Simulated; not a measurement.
Values are calculated unless marked as measured or tabulated.
Po6+, configuration [Xe] 4f14 5d10. Code: a radial shooting solver on a logarithmic mesh with Libxc functionals. Model: Dirac Kohn-Sham, exchange-only LDA, spin-unpolarised, spherical densities, finite nucleus; Fermi nuclear charge, rms radius 5.5628 fm.

Spin-orbit splittings of the eigenvalues, e(l+1/2) - e(l-1/2), with zeta = 2 splitting/(2l+1) and mean radii in bohr:

shell  occ.  splitting (eV)  zeta (eV)  <r> j=l-1/2  <r> j=l+1/2
2p        6            2454       1636      0.05293      0.06210
3p        6           551.1      367.4       0.1588       0.1755
3d       10           116.5      46.59       0.1521       0.1572
4p        6           137.0      91.33       0.3705       0.4056
4d       10           25.57      10.23       0.4081       0.4191
4f       14           5.986      1.710       0.4259       0.4320
5p        6           27.61      18.40       0.8558       0.9414
5d       10           3.668      1.467        1.118        1.151

Time and hardware: the calculation behind this took 0.11 s on one thread of Intel Xeon 6975P-C. The host was shared with other jobs.
